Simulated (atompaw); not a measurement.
**Building the PAW (atompaw) potential for zirconium (Zr) (PBE, scalar-relativistic).**

Zr, PAW, made with atompaw 4.2.0.5 (PBE, scalar-relativistic). Core [Ar] 3d10, reference 4s2 4p6 4d2 5s2 5p0. Waves: 4s (bound): rc 2.05 bohr; 5s (bound): rc 2.45 bohr; 4p (bound): rc 1.50 bohr; 5p (bound, empty): rc 3.00 bohr; 4d (bound): rc 3.00 bohr; 4d channel at 1.9 Ry: rc 3.00 bohr. Local part: troulliermartins scheme with l = 3 at 0 Ry, radius 2.10 bohr. Core correction: smooth core density matched at 1.75 bohr. Augmentation charge: sinc compensation charge, radius 2.35 bohr; PAW radius 3.00 bohr; waves and projectors: modrrkj vanderbiltortho.

All-electron outer shells of the reference configuration (PBE, scalar-relativistic, ld1.x):

| shell | level (eV) | outermost node (bohr) | outermost maximum (bohr) |
| --- | --- | --- | --- |
| 3p | -317.66 | 0.18 | 0.40 |
| 3d | -174.71 | – | 0.35 |
| 4s | -54.50 | 0.55 | 1.08 |
| 4p | -32.46 | 0.56 | 1.17 |
| 5s | -4.44 | 1.47 | 3.15 |
| 4d | -3.60 | 0.58 | 1.59 |
| 5p | -1.47 | 1.70 | 4.15 |

Results:

```
Cutoffs needed                                           : 25 Ry and 40 Ry (the cutoffs (Ry, on a coarse ladder) from which the occupation-weighted sum of valence levels, in a spherical-Bessel basis at the reference potential, stays within 10 and 1 mRy of its value at 400 Ry)
Ghost test                                               : ghost state, extra bound levels that the all-electron valence spectrum of the same l lacks: d at -16.2 eV; a true bound ghost makes a file unfit for plane-wave use (spherical-Bessel basis up to 400 Ry, 20 bohr box)
Lowest eigenvalue of the overlap operator                : 0.68 (p channel)
Overlap eigenvalues printed by atompaw (projector basis) : 0.737, 0.808, 3.05, 46.1, 4.03e+03, 3.06e+04
Share of each valence orbital outside the PAW sphere     : 4s 0 %, 5s 68 %, 4p 1 %, 5p 89 %, 4d 22 %
```

Generation and tests took about 10 s on one core of a shared server CPU.
